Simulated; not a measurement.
Problem. The nobelium ion No2+, [Rn] 5f14. Calculated with a radial shooting solver on a logarithmic mesh with Libxc functionals: non-relativistic Kohn-Sham, r2SCAN, spin-polarised, spherical densities, point nucleus; meta-GGA in the generalised Kohn-Sham scheme. Every spin shell is full or empty, so the densities are truly spherical. Functionals are evaluated on that one density, not self-consistently. Rank these orbital-free kinetic functionals by their error against the exact value of the orbitals, and give that value: Thomas-Fermi, von Weizsacker, TF + vW, TF + vW/9, TF + vW/5, LC94, revAPBEK, Perdew 92, Thakkar, Pearson, PG1, Ernzerhof.

Solution. Exact: 32788.6 hartree. From best to worst, with 100 (|E| - |E exact|)/|E exact| (equal figures are ties): LC94 +0.05, revAPBEK +0.18, Ernzerhof -0.44, Perdew 92 -0.62, TF + vW/9 -0.63, Pearson -0.75, Thakkar -0.83, TF + vW/5 +2.27, Thomas-Fermi -4.25, PG1 +11.31, TF + vW +28.37, von Weizsacker -67.38.

Cost: the calculation behind this took 0.47 s of wall time on one thread (processor not recorded).
